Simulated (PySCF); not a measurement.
C9H16.
Atom-mapped SMILES: `[CH2:1]1[CH2:2][C@H:3]2[CH2:4][CH2:5][CH2:6][C@@H:7]([CH2:8]1)[CH2:9]2` (hydrogens: H10, H11 on C1; H12, H13 on C2; H14 on C3; H15, H16 on C4; H17, H18 on C5; H19, H20 on C6; H21 on C7; H22, H23 on C8; H24, H25 on C9)

The same species was optimised twice, with GFN2-xTB and with PBE0-D3(BJ)/def2-SVP (PySCF), and the same property calculations (PySCF, gas phase) were run on both structures.

```csv
coordinate,GFN2-xTB,PBE0-D3(BJ)/def2-SVP,change
C6–C7 (Å),1.542,1.552,+0.010
C3–C4 (Å),1.542,1.552,+0.010
C7–C9 (Å),1.527,1.531,+0.004
C3–C9 (Å),1.528,1.531,+0.003
C7–C8 (Å),1.533,1.534,+0.001
C5–C6 (Å),1.528,1.527,-0.001
C2–C3 (Å),1.533,1.534,+0.001
C4–C5 (Å),1.528,1.527,-0.001
C1–C8 (Å),1.526,1.526,0.000
C1–C2 (Å),1.526,1.526,0.000
C2–C1–C8 (°),111.0,111.9,+0.9
C3–C4–C5 (°),112.6,113.0,+0.4
C1–C8–C7 (°),111.8,112.2,+0.4
C1–C2–C3 (°),111.8,112.2,+0.4
C4–C3–C9 (°),110.7,110.4,-0.3
C4–C5–C6 (°),112.1,112.4,+0.3
C5–C6–C7 (°),112.7,113.0,+0.3
C6–C7–C9 (°),110.7,110.4,-0.3
```

Rotational constants: A = 2249, B = 1820, C = 1443 MHz (GFN2-xTB) against A = 2233, B = 1803, C = 1428 MHz (PBE0-D3(BJ)/def2-SVP). Point groups within 0.08 Å: Cs and Cs.

On the GFN2-xTB structure: HOMO (eV) -7.83 [PBE0/pcSseg-1]; LUMO (eV) 1.25 [PBE0/pcSseg-1]; dipole (D) 0.10 [PBE0/pcSseg-1]; GIAO shielding of C1/C5 (mean) (ppm) 166.7 [PBE0/pcSseg-1]; GIAO shielding of C2/C4/C6/C8 (mean) (ppm) 154.0 [PBE0/pcSseg-1]; GIAO shielding of C3/C7 (mean) (ppm) 158.9 [PBE0/pcSseg-1]; GIAO shielding of C9 (ppm) 156.5 [PBE0/pcSseg-1].

Problem. What do these properties become on the PBE0-D3(BJ)/def2-SVP structure?

Solution. 
| property | level | on GFN2-xTB | on PBE0-D3(BJ)/def2-SVP | change |
| --- | --- | --- | --- | --- |
| HOMO (eV) | PBE0/pcSseg-1 | -7.83 | -7.88 | -0.05 |
| LUMO (eV) | PBE0/pcSseg-1 | 1.25 | 1.20 | -0.05 |
| dipole (D) | PBE0/pcSseg-1 | 0.10 | 0.09 | -0.01 |
| energy, GFN2-xTB geometry as zero (kcal/mol) | PBE0/pcSseg-1 | 0.0 | -0.5 | -0.5 |
| GIAO shielding of C1/C5 (mean) (ppm) | PBE0/pcSseg-1 | 166.7 | 165.2 | -1.5 |
| GIAO shielding of C2/C4/C6/C8 (mean) (ppm) | PBE0/pcSseg-1 | 154.0 | 152.4 | -1.6 |
| GIAO shielding of C3/C7 (mean) (ppm) | PBE0/pcSseg-1 | 158.9 | 157.3 | -1.6 |
| GIAO shielding of C9 (ppm) | PBE0/pcSseg-1 | 156.5 | 154.9 | -1.6 |

The heavy atoms differ by 0.010 Å rms after alignment. Among bonds between heavy atoms C3–C4 and C6–C7 change most and about equally (+0.010 Å). Changes are differences of the printed values. Neither structure is proved a minimum here.

Wall time of the runs with 25 atoms in the input: PBE0/pcSseg-1 NMR shielding (2 runs), 51 to 90 s each; PBE0-D3(BJ)/def2-SVP geometry optimisation, 88 s. They ran on one thread (processor not recorded). The times give a sense of scale, and aren't a controlled comparison.
